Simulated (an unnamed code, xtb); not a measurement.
C4H11BN2: 8 structures ranked

8 gas-phase structures of C4H11BN2, from a drawn sample of its isomers (lower ones may exist). Each was relaxed with GFN2-xTB; where two conformers were screened, the lower at r2SCAN-D4/def2-SVP//GFN2-xTB is listed:

A. `CCB1NCCN1`, a singlet
B. `CB1NC[C@H](C)N1`, a singlet
C. `CC[C@@H]1CNBN1`, a singlet
D. `CCN1BNCC1`, a singlet
E. `CC1(C)CNBN1`, a singlet
F. `CB(N)NC1CC1`, a singlet
G. `NB(N)C1CCC1`, a singlet
H. `NBNC1CCC1`, a singlet

**Question.** Which do you expect lowest at r2SCAN-D4/def2-SVP//GFN2-xTB, and how would the others follow?

**Answer.** Calculated order at r2SCAN-D4/def2-SVP//GFN2-xTB: B (0.0), A (24.8), E (31.4), C (44.0), G (60.9), F (63.7), D (68.4), H (99.2) kJ/mol. Less than 1 kcal/mol parts G and F, so the order within that pair means little.

Energies above the lowest of each column, in kJ/mol; the last columns are at r2SCAN-D4/def2-SVP geometries and were run for some of them only (a dash: not run or not comparable):

```
structure  GFN2-xTB  HF/STO-3G  r2SCAN-D4/def2-SVP//GFN2-xTB  r2SCAN-D4/def2-SVP  CCSD(T)/def2-SVP + ΔMP2/def2-TZVPP
        B      31.3        0.0                           0.0                 0.0                                 0.0
        A      55.2       15.6                          24.8                23.3                                23.6
        E       0.0       32.1                          31.4                29.7                                26.6
        C      17.2       38.6                          44.0                42.5                                41.4
        G     111.1      111.5                          60.9                61.9                                   –
        F     125.0      169.1                          63.7                66.6                                   –
        D      14.0       41.4                          68.4                   –                                   –
        H      71.4      123.2                          99.2                   –                                   –
```

CCSD(T)/def2-SVP + ΔMP2/def2-TZVPP puts B lowest of those it was run on; GFN2-xTB picks E. Flexible structures stand in one conformer each, not always the lowest. Frequencies (GFN2-xTB) were run for A, B, C, E alone. ΔMP2 is the change of the MP2 energy from the smaller to the larger basis.

Over these structures GFN2-xTB departs from r2SCAN-D4/def2-SVP//GFN2-xTB by 39.2 kJ/mol on average once a common shift is removed. The r2SCAN-D4/def2-SVP//GFN2-xTB energy: about 2.5 s on a shared host (unnamed code, xtb 6.7.1).

Hardware used for the timed runs behind this: 4 threads of Arm Neoverse V1. The machines were shared, and the unnamed code was a development build.
